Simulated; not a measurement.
Stepwise reaction of `[CH3][In]([CH3])[SH]` with hydrogen sulfide, as a gas-phase model of exchange steps in deposition or etching. ΔE in kJ/mol.

Program: an electronic-structure code. Geometries: PBE0-D4/def2-TZVP. ΔE: electronic, gas phase. CCSD(T)/CBS adds triple-zeta CCSD(T) − MP2 to the extrapolated MP2 energy (def2 sets, frozen cores). This one scheme is used for every species. DFT in def2-TZVPP. B3LYP here is the variant with VWN-RPA as its local correlation; programs differ in this. Elements past krypton have def2 core potentials. For In outer-core shells are correlated without core-valence functions, which leaves a few kJ/mol of doubt a bond. Each species was taken in one conformer, which may not be the lowest.

```json
{"step": "1", "reaction": "`[CH3][In]([CH3])[SH]` + H₂S → `[CH3][In]([SH])[SH]` + CH₄", "PBE-D4": "-120.2", "B3LYP-D4": "-122.5", "ωB97M-V": "-118.0", "CCSD(T)/CBS": "-118.6"}
```

(1) Give the row of step 2, `[CH3][In]([SH])[SH]` + H₂S → `[SH][In]([SH])[SH]` + CH₄. (Best estimate.)

(2) By hand: ΔE of the 2 steps together at CCSD(T)/CBS.

## Answers

(1) The calculation gave: 
```csv
step,reaction,PBE-D4,B3LYP-D4,ωB97M-V,CCSD(T)/CBS
2,`[CH3][In]([SH])[SH]` + H₂S → `[SH][In]([SH])[SH]` + CH₄,-106.7,-109.3,-105.1,-105.4
```

(2) (-118.6) + (-105.4) = -224.0 kJ/mol, or -112.0 kJ/mol a step.

In ΔE each step is higher than the one before. All are downhill at CCSD(T)/CBS. PBE-D4 differs from CCSD(T)/CBS by -1.6 to -1.3 kJ/mol a step. Only this route is followed, and other bonds may react first. Isolated molecules leave out the surface, adducts and barriers. Largest T1 diagnostic: 0.014.

Wall-clock times of runs on species here (3 to 11 atoms): PBE-D4/def2-TZVPP single point (5 runs), 0.2 to 2.7 s each; B3LYP-D4/def2-TZVPP single point (5 runs), 0.25 to 6.5 s each; PBE0-D4/def2-TZVP relaxation (5 runs), 0.6 to 64 s each; PBE0-D4/def2-TZVP vibrational analysis (5 runs), 1.7 s to 2.8 min each. They ran on 2 to 4 threads of various Intel Xeon processors (where recorded). Some hosts were shared, so the times are rough. The program was a development build.
